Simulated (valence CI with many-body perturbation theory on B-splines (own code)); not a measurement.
## E1 transitions of Ra75+

Computed by relativistic CI+MBPT: three valence electrons over a frozen Dirac-Fock core [Ne], a basis of 11 s, 11 p, 9 d, 7 f, 5 g, 2 h, 1 i functions for each j, with the one-electron correlation potential Σ1, the two-electron term Σ2, the three-electron term Σ3, Breit, model QED; selected CI, second order for the rest (own B-spline code, finite nucleus).

The last digits are not significant, and no measured levels were compared; by estimate large intervals hold to a few tenths of a per cent, small ones and those within an open d or f shell to about a per cent.

Lines 1 to 50 of 258 in falling wavelength, among levels below 2732.8 eV, chosen from the strongest by gf and those to the six lowest levels. Wavelengths and rates use the calculated energies. Electric multipoles are in the length gauge, E1 and E2 with the static RPA response of the core. Weak lines are less certain than strong ones. Lines between different terms over intervals too small for the method are left out, as are lines whose strength nearly cancels. The highest levels of a list are the least certain.

Levels are named by their leading jj configuration (3d3/2^4 stands for four electrons in 3d with j = 3/2), which in mixed levels can hold well under half, so a name can repeat and another be missing. Letters in brackets count levels of one name in rising energy.

```csv
λ vac (Å),Upper,Lower,A (s⁻¹),S (a.u.)
67.09,(3s 3p1/2 3p3/2) J=3/2 [a],(3s^2 3p3/2) J=3/2,3.17e+09,1.89e-03
64.72,(3p1/2 3p3/2 3d5/2) J=7/2 [b],(3s 3p3/2 3d5/2) J=5/2 [b],1.41e+10,1.51e-02
63.75,(3p1/2 3p3/2 3d5/2) J=9/2,(3s 3p3/2 3d5/2) J=7/2 [b],1.50e+10,1.92e-02
59.55,(3s 3p1/2 3p3/2) J=5/2,(3s^2 3p3/2) J=3/2,2.43e+10,1.52e-02
59.38,(3s 3p1/2 3d5/2) J=7/2,(3s^2 3d5/2) J=5/2,3.77e+10,3.12e-02
58.39,(3s 3p1/2 3d3/2) J=3/2 [a],(3s 3p1/2 3p3/2) J=3/2 [b],1.93e+07,7.60e-06
56.32,(3p1/2 3p3/2 3d5/2) J=9/2,(3s 3p3/2 3d5/2) J=7/2 [a],1.73e+10,1.53e-02
56.05,(3s 3p1/2 3d5/2) J=5/2 [b],(3s^2 3d5/2) J=5/2,2.93e+10,1.53e-02
55.68,(3p1/2 3d3/2^2) J=3/2,(3s 3d3/2^2) J=5/2,3.87e+10,1.32e-02
55.62,(3s 3d3/2 3d5/2) J=7/2 [a],(3s 3p3/2 3d5/2) J=5/2 [b],1.66e+10,1.13e-02
55.54,(3p1/2 3p3/2 3d3/2) J=7/2,(3s 3p3/2 3d3/2) J=5/2 [a],1.85e+10,1.25e-02
55.28,(3p1/2 3p3/2 3d3/2) J=7/2,(3s 3p3/2 3d3/2) J=7/2,2.86e+10,1.91e-02
55.23,(3s 3p1/2^2) J=1/2,(3s^2 3p1/2) J=1/2,6.44e+10,1.07e-02
55.07,(3p1/2 3p3/2 3d5/2) J=5/2 [a],(3s 3p3/2 3d5/2) J=3/2 [a],4.05e+10,2.00e-02
54.94,(3s 3p1/2 3d5/2) J=3/2,(3s^2 3d5/2) J=5/2,4.13e+10,1.35e-02
53.71,(3p1/2 3p3/2 3d5/2) J=3/2 [b],(3s 3p3/2 3d5/2) J=1/2,4.51e+10,1.38e-02
53.69,(3s 3p1/2 3p3/2) J=3/2 [b],(3s^2 3p3/2) J=3/2,4.18e+10,1.28e-02
53.65,(3p1/2^2 3p3/2) J=3/2,(3s 3p1/2 3p3/2) J=3/2 [b],5.62e+10,1.71e-02
53.46,(3p1/2^2 3d5/2) J=5/2,(3s 3p1/2 3d5/2) J=3/2,5.49e+10,2.48e-02
52.75,(3s 3p1/2 3d3/2) J=3/2 [a],(3s 3p1/2 3p3/2) J=5/2,1.57e+10,4.54e-03
52.50,(3p1/2 3p3/2 3d5/2) J=3/2 [a],(3s 3p3/2 3d5/2) J=5/2 [a],6.42e+10,1.83e-02
52.45,(3p1/2^2 3d5/2) J=5/2,(3s 3p1/2 3d5/2) J=5/2 [b],5.54e+10,2.37e-02
51.78,(3s 3p1/2 3d3/2) J=5/2,(3s 3p1/2 3p3/2) J=3/2 [b],1.58e+10,6.49e-03
51.69,(3p1/2 3p3/2^2) J=5/2,(3s 3p3/2^2) J=5/2,4.04e+10,1.65e-02
51.60,(3p1/2 3p3/2 3d5/2) J=5/2 [a],(3s 3p3/2 3d5/2) J=5/2 [a],4.03e+10,1.64e-02
50.90,(3p1/2 3p3/2 3d5/2) J=7/2 [b],(3s 3p3/2 3d5/2) J=7/2 [a],3.58e+10,1.87e-02
50.66,(3p1/2 3p3/2 3d3/2) J=5/2 [a],(3p1/2 3p3/2^2) J=5/2,4.60e+10,1.77e-02
50.35,(3s 3p1/2 3p3/2) J=1/2,(3s^2 3p3/2) J=3/2,5.04e+10,6.35e-03
50.08,(3p1/2^2 3d3/2) J=3/2,(3s 3p1/2 3d3/2) J=5/2,1.13e+11,2.80e-02
50.01,(3p1/2 3p3/2 3d5/2) J=5/2 [b],(3s 3p3/2 3d5/2) J=7/2 [a],5.55e+10,2.06e-02
49.84,(3p1/2^2 3d5/2) J=5/2,(3s 3p1/2 3d5/2) J=7/2,1.03e+11,3.79e-02
49.69,(3p1/2 3p3/2^2) J=3/2,(3s 3p3/2^2) J=5/2,8.46e+10,2.05e-02
49.68,(3p1/2 3p3/2 3d5/2) J=7/2 [a],(3s 3p3/2 3d5/2) J=9/2,7.94e+10,3.84e-02
49.06,(3p1/2 3p3/2 3d3/2) J=5/2 [b],(3s 3p3/2 3d3/2) J=7/2,8.75e+10,3.06e-02
48.85,(3p1/2^2 3p3/2) J=3/2,(3s 3p1/2 3p3/2) J=5/2,9.02e+10,2.08e-02
48.45,(3p1/2^2 3d3/2) J=3/2,(3p1/2^2 3p3/2) J=3/2,7.64e+10,1.72e-02
48.20,(3p1/2 3p3/2 3d5/2) J=9/2,(3s 3p3/2 3d5/2) J=9/2,5.60e+10,3.09e-02
47.97,(3s 3p1/2 3d3/2) J=3/2 [a],(3s 3p1/2 3p3/2) J=3/2 [a],2.23e+10,4.86e-03
47.30,(3s 3p1/2 3d3/2) J=5/2,(3s 3p1/2 3p3/2) J=5/2,1.51e+10,4.72e-03
46.06,(3p1/2 3d3/2^2) J=3/2,(3p1/2 3p3/2 3d3/2) J=5/2 [b],5.46e+10,1.05e-02
45.26,(3s 3p1/2 3d3/2) J=1/2,(3s 3p1/2 3p3/2) J=3/2 [b],2.38e+09,2.18e-04
44.72,(3p1/2^2 3p3/2) J=3/2,(3s 3p1/2 3p3/2) J=3/2 [a],9.26e+09,1.64e-03
43.42,(3s 3p1/2 3d3/2) J=5/2,(3s 3p1/2 3p3/2) J=3/2 [a],6.07e+06,1.47e-06
43.23,(3s 3p1/2 3d3/2) J=3/2 [b],(3s 3p1/2 3p3/2) J=3/2 [b],3.44e+09,5.49e-04
41.96,(3s^2 3d3/2) J=3/2,(3s^2 3p3/2) J=3/2,9.71e+06,1.42e-06
40.06,(3s 3p1/2 3d3/2) J=3/2 [b],(3s 3p1/2 3p3/2) J=5/2,1.16e+10,1.47e-03
38.74,(3s 3p1/2 3d3/2) J=1/2,(3s 3p1/2 3p3/2) J=3/2 [a],8.47e+09,4.86e-04
37.24,(3s 3p1/2 3d3/2) J=3/2 [b],(3s 3p1/2 3p3/2) J=3/2 [a],1.32e+09,1.35e-04
29.85,(3s 3p3/2 3d5/2) J=3/2 [a],(3s 3p3/2^2) J=3/2,2.01e+11,1.05e-02
29.39,(3s 3p1/2 3d5/2) J=5/2 [a],(3s 3p1/2 3p3/2) J=3/2 [b],2.30e+09,1.73e-04
```

Time and hardware: the run behind this took 92 s of wall time on one thread of Arm Neoverse V1. The host was shared, so the time is rough.
